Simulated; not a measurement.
Cost and result for the atomization energy of `C=C1CCCC1=C` (17 atoms, 17 bonds).

```xyz
17

C    -1.0355    0.9040    1.7368
C    -0.3102    0.2763    0.8155
C     0.4317   -1.0213    1.0209
C     0.5639   -1.5958   -0.3889
C     0.7562   -0.3518   -1.2554
C    -0.1098    0.6899   -0.5911
C    -0.6188    1.7639   -1.1880
H    -1.1403    0.5039    2.7386
H    -1.5492    1.8345    1.5239
H    -0.0688   -1.6869    1.7258
H     1.4289   -0.8077    1.4256
H     1.3771   -2.3171   -0.4851
H    -0.3654   -2.1005   -0.6699
H     0.5062   -0.5008   -2.3069
H     1.8048   -0.0320   -1.2115
H    -1.2392    2.4747   -0.6542
H    -0.4314    1.9666   -2.2361
```

The species carries charge 0 and has multiplicity 1. The geometry is a stationary point of PBE0-D4/def2-TZVP. Program: an electronic-structure code. All runs use 2 threads of an AMD EPYC 7R13 on a shared host and a share of an NVIDIA H100 80 GB. Times are those of one run each, without the atoms' runs, and a repeat can differ threefold. Electronic energies, without spin–orbit coupling; frozen cores. CCSD(T)/CBS adds CCSD(T) − MP2 in def2-TZVPP to the MP2 limit, and its time is that of the two runs behind it. T1 = 0.010; the RHF reference is unstable towards UHF. B3LYP takes the VWN-RPA correlation (the form of Gaussian; ORCA's B3LYP/G). HSE06 is the plane-wave form, built on full-range PBE exchange.

CCSD(T)/CBS is a level of theory with its own doubt, some kJ/mol a heavy atom from the limit and from the frozen cores, so smaller differences don't rank the functionals.

| level | functions | atomization (kJ/mol) | difference from CCSD(T)/CBS | per bond |
| --- | --- | --- | --- | --- |
| B2PLYP/def2-TZVPP | 357 | 7334.9 | -51.6 | -3.0 |
| B3LYP-D4/def2-TZVPP (with forces) | 357 | 7408.0 | 21.5 | 1.3 |
| HSE06-D4/def2-TZVPP | 357 | 7499.7 | 113.2 | 6.7 |
| PBE0-D4/def2-TZVPP | 357 | 7494.6 | 108.1 | 6.4 |
| CCSD(T)/def2-TZVPP | 357 | 7229.5 | -157.0 | -9.2 |
| r2SCANh-D4/def2-TZVPP | 357 | 7397.3 | 10.8 | 0.6 |
| ωB97X-V/def2-TZVPP | 357 | 7401.8 | 15.3 | 0.9 |
| PBE-D4/def2-TZVPP (with forces) | 357 | 7604.3 | 217.8 | 12.8 |
| MP2/def2-QZVPP | 699 | 7445.9 | 59.4 | 3.5 |
| LDA (SPW92)/def2-TZVPP | 357 | 8462.0 | 1075.5 | 63.3 |
| BHLYP-D4/def2-TZVPP | 357 | 7216.8 | -169.7 | -10.0 |
| CCSD(T)/def2-SVP | 148 | 7142.6 | -243.9 | -14.3 |
| CCSD(T)/CBS(def2) | – | 7386.5 | 0.0 | 0.0 |

(1) Order the runs by time, with rough figures. (An estimate is asked.)

Results:

(1) The calculation gave: PBE0-D4/def2-TZVPP 1.8 s; LDA (SPW92)/def2-TZVPP 1.8 s; CCSD(T)/def2-SVP 1.8 s; BHLYP-D4/def2-TZVPP 2 s; PBE-D4/def2-TZVPP (with forces) 2.5 s; B3LYP-D4/def2-TZVPP (with forces) 2.6 s; HSE06-D4/def2-TZVPP 2.7 s; r2SCANh-D4/def2-TZVPP 2.8 s; B2PLYP/def2-TZVPP 2.9 s; ωB97X-V/def2-TZVPP 3.7 s; MP2/def2-QZVPP 7.5 s; CCSD(T)/def2-TZVPP 12 s; CCSD(T)/CBS(def2) 19 s.

From r2SCAN to r2SCAN0 (25 % exact exchange), in def2-TZVPP and without D4, the atomization energy moves by −83.2 kJ/mol: exact exchange takes away binding that semilocal exchange gives to molecules. At CCSD(T), def2-SVP lies −243.9 kJ/mol from the extrapolated value and def2-TZVPP −157.0 kJ/mol: correlation converges slowly with the basis, and small sets miss more of it in the bonded molecule than in its fragments. The D4 term adds +64.0 kJ/mol with B3LYP and +34.0 kJ/mol with PBE0; it sums over pairs of atoms, weighted by their polarisabilities, and B3LYP, whose exchange is more repulsive, gets the larger term.
